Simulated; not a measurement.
Q: Name a neutral molecule of C, Cl, S, Si and H with size of the dipole moment (B3LYP/def2-TZVPP) between 1.45 and 1.75 D and HOMO–LUMO gap (PBE0/def2-TZVPP) between 7.40 and 7.70 eV (PBE0-D4/def2-TZVP geometry).

A: `C[SiH](C)S[SiH2]Cl` (1.48 D, 7.57 eV); `C[SiH](Cl)S[SiH2]Cl` (1.54 D, 7.67 eV). Other molecules can fit too; these were computed, each in one conformer that needn't be the lowest.

B3LYP here is the variant with VWN-RPA as its local correlation; programs differ in this.

Wall-clock times of runs on species here: PBE0-D4/def2-TZVP relaxation (2 runs), 26 to 54 s each. They ran on one NVIDIA H100 GPU, with 2 threads of AMD EPYC 7R13. Shared hosts and GPUs; development build.
